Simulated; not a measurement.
Input (PBE0/def2-TZVP):

Input:
```yaml
crystal:
  periodic: [false, false, false]
  atoms:
    - {symbol: Al, position_ang: [-0.00000000, -0.00000000, -1.22411171]}
    - {symbol: Cl, position_ang: [0.00000000, 0.00000000, 0.93608542]}
basis:
  gaussian:
    orbitals: def2-TZVP
hamiltonian:
  xc: {name: PBE0}
relax: {f_tol: 0.003, max_steps: 100}
```

End of the output:

```
mean field -19114.25802626 eV, -702.4360263557 hartree, gradient 2.8e-5 eV, S^2 0.000000; 0 other end points of the search recorded, 0 dependent functions left out
the calculation of the forces begins
reference -19114.25804620 eV, -702.4360270884 hartree; 15, 15 occupied and 59, 59 virtual orbitals, 547 factors
relax step   3: F+E_penalty+E_count = -19114.25802626 eV  Δ(F+E_penalty+E_count) = -1.564e-4 eV  max|allowed force component| = 1.560e-3 eV/Å  Δτ_max = 0.0026 Å  (26 SCF iters, accepted)
integrals: 0.01 GiB planned
547 factors; their error is unknown
mean field: 0.16 GiB planned
mean field evaluation 32: about -19114.2065 eV, gradient 6.4e-2 eV
mean field -19114.25802626 eV, -702.4360263557 hartree, gradient 2.8e-5 eV, S^2 0.000000; 1 other end points of the search recorded, 0 dependent functions left out
the calculation of the forces begins
reference -19114.25804620 eV, -702.4360270884 hartree; 15, 15 occupied and 59, 59 virtual orbitals, 547 factors
Total energy: -19114.25804620 eV, -702.4360270884 hartree
Atom 0 at    -0.000000    -0.000000    -1.216997 Å, force    -0.000000    -0.000000    -0.001560 eV/Å
Atom 1 at     0.000000     0.000000     0.928971 Å, force     0.000000     0.000000     0.001560 eV/Å
Dipole moment:     0.000000     0.000000    -0.312192 e Å
```
